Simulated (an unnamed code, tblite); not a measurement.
Removing and adding an electron: RhCl tetraazaporphyrin (C16H8ClN8Rh). Charge 0, multiplicity 1. Geometry: PBE-D4/def2-SVP. The unnamed code, gas phase; energy differences of separate SCF runs; the oxidised species was run as a doublet alone; the reduced species was run as a doublet alone.

```tsv
atom	x (Å)	y (Å)	z (Å)
C1	2.778	-2.922	-1.288
C2	2.048	-3.681	-0.412
C3	1.026	-2.814	0.167
N4	0.117	-3.213	1.054
C5	-0.805	-2.415	1.587
C6	-1.798	-2.843	2.568
C7	-2.575	-1.754	2.865
C8	-2.074	-0.635	2.072
N9	-2.595	0.590	2.090
C10	-2.128	1.609	1.372
C11	-2.687	2.958	1.395
C12	-1.957	3.716	0.519
C13	-0.935	2.849	-0.061
N14	-0.046	3.241	-0.971
C15	0.890	2.448	-1.487
C16	1.874	2.873	-2.479
C17	2.651	1.784	-2.775
C18	2.160	0.668	-1.971
N19	2.667	-0.562	-2.006
C20	2.219	-1.573	-1.265
N21	1.181	-1.546	-0.355
N22	1.113	1.118	-1.192
N23	-1.059	1.594	0.499
N24	-0.993	-1.071	1.333
H25	3.632	-3.209	-1.911
H26	2.162	-4.738	-0.148
H27	-1.855	-3.864	2.962
H28	-3.418	-1.672	3.559
H29	-3.534	3.248	2.026
H30	-2.065	4.776	0.262
H31	1.931	3.894	-2.871
H32	3.496	1.702	-3.467
Rh33	0.004	0.002	0.004
Cl34	-1.423	-0.559	-1.674
```

In the def2 sets Rh takes a core potential; there is no spin–orbit coupling. The xTB rows come from tblite. Single mean-field runs in def2-TZVP are fitted with def2-universal-jkfit. HOMO above LUMO, or a gap near zero within one spin, warns that the state may not be the lowest or that an electron is smeared out.

```tsv
level	−HOMO (eV)	vertical IE (eV)	−LUMO (eV)	vertical EA (eV)	HOMO–LUMO gap (eV)	IE − EA (eV)	remarks
GFN1-xTB	11.35	13.18	9.90	7.99	1.45	5.18	–
GFN2-xTB	10.38	12.38	9.23	7.40	1.15	4.98	–
B97M-V/def2-TZVP	5.84	7.53	4.16	2.26	1.68	5.27	gap within one spin near zero (-1 doublet), restricted SCF unstable in HF (singlet)
r2SCANh-D4/def2-TZVP	6.15	7.59	3.94	2.45	2.21	5.14	restricted SCF unstable in HF (singlet), spin-contaminated (⟨S²⟩ 0.83) (+1 doublet)
```

(1) Estimate the rows for PBE-D4/def2-TZVP, r2SCAN-D4/def2-TZVP, PBE0-D4/def2-TZVP.

## Answers

(1) 
```
              level  −HOMO (eV)  vertical IE (eV)  −LUMO (eV)  vertical EA (eV)  HOMO–LUMO gap (eV)  IE − EA (eV)                                                                                                                          remarks
   PBE-D4/def2-TZVP        5.73              7.67        4.41              2.42                1.32          5.24  gap within one spin near zero (+1 doublet), gap within one spin near zero (-1 doublet), restricted SCF unstable in HF (singlet)
r2SCAN-D4/def2-TZVP        5.93              7.63        4.32              2.46                1.61          5.18                                                                                          restricted SCF unstable in HF (singlet)
  PBE0-D4/def2-TZVP        6.37              7.59        3.41              2.40                2.96          5.19                                                                                          restricted SCF unstable in HF (singlet)
```

Run but left out: BHLYP-D4/def2-TZVP (singlet: restricted singlet, unstable in another Hartree–Fock run and untested here).   Raw xTB energy differences between charge states are shifted by several eV; the methods need an empirical correction for them. Sets without diffuse functions give affinities that are too small.

Wall time of the runs with 34 atoms in the input: r2SCAN-D4/def2-TZVP single point in the unnamed code (3 runs), 17 to 47 s each on one NVIDIA H100 GPU, with 2 threads; PBE0-D4/def2-TZVP single point in the unnamed code (3 runs), 20 to 22 s each on one NVIDIA H100 GPU, with 2 threads; r2SCANh-D4/def2-TZVP single point in the unnamed code (3 runs), 12 to 35 s each on one NVIDIA H100 GPU, with 2 threads; B97M-V/def2-TZVP single point in the unnamed code (3 runs), 18 to 85 s each on one NVIDIA H100 GPU, with 2 threads; PBE-D4/def2-TZVP single point in the unnamed code (3 runs), 18 to 44 s each on one NVIDIA H100 GPU, with 2 threads. They ran on 2 threads of AMD EPYC 7R13, plus one NVIDIA H100 GPU. The times give a sense of scale, and aren't a controlled comparison. The hosts and some GPUs were shared with other jobs. The unnamed code was a development build.
